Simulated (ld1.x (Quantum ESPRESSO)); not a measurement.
# Cutoff test, tellurium (Te), TM

tellurium (Te), norm-conserving Troullier–Martins (Kleinman–Bylander form), made with ld1.x (Quantum ESPRESSO) 7.5 (PBEsol, fully relativistic). Core [Kr] 4d10, reference 5s2 5p4. Waves: 5s (bound): rc 1.45 bohr; 5p (bound): rc 1.85 bohr. Local part: the p channel. Core correction: none.

Open shells are filled in proportion to 2j + 1 (rel_dist='average').

The pseudo-atom Hamiltonian at the reference potential is diagonalised in spherical Bessel functions j_l(qr) that vanish at 20 bohr, with q² up to the cutoff. All-electron valence levels (Ry): 5s -1.1124, 5p1/2 -0.4793, 5p3/2 -0.4203.

Problem. How do the lowest levels (Ry) of each channel move with the cutoff, and are there ghosts?

Solution.

```csv
cutoff (Ry),s #1,s #2,p1/2 #1,p1/2 #2,p3/2 #1,p3/2 #2,d #1,d #2,f #1,Σ f·Δε (mRy)
8,-1.0524,-0.0360,-0.4259,0.0277,-0.4259,0.0277,0.0545,0.1180,0.1132,170.4
12,-1.0562,-0.0361,-0.4340,0.0274,-0.4340,0.0274,0.0545,0.1178,0.1132,130.5
18,-1.0665,-0.0362,-0.4363,0.0273,-0.4363,0.0273,0.0543,0.1175,0.1132,100.7
25,-1.0846,-0.0364,-0.4372,0.0273,-0.4372,0.0273,0.0543,0.1174,0.1132,61.1
35,-1.1045,-0.0364,-0.4383,0.0272,-0.4383,0.0272,0.0543,0.1174,0.1132,16.8
50,-1.1069,-0.0365,-0.4384,0.0272,-0.4384,0.0272,0.0543,0.1174,0.1132,11.6
60,-1.1094,-0.0365,-0.4385,0.0272,-0.4385,0.0272,0.0543,0.1174,0.1132,6.3
80,-1.1111,-0.0365,-0.4385,0.0272,-0.4385,0.0272,0.0543,0.1174,0.1132,2.7
100,-1.1115,-0.0365,-0.4385,0.0272,-0.4385,0.0272,0.0543,0.1174,0.1132,1.8
120,-1.1120,-0.0365,-0.4385,0.0272,-0.4385,0.0272,0.0543,0.1174,0.1132,0.8
160,-1.1122,-0.0365,-0.4385,0.0272,-0.4385,0.0272,0.0543,0.1174,0.1132,0.4
400,-1.1124,-0.0365,-0.4385,0.0272,-0.4385,0.0272,0.0543,0.1174,0.1132,0.0
```

Result: no extra level below or beside the all-electron valence levels (s, p1/2, p3/2, d, f tested); 10 mRy is reached at 55 Ry and 1 mRy at 120 Ry.

The potential misses its own reference levels by up to 0.6 eV.

The run behind this took 4.2 s on one thread (processor not recorded).
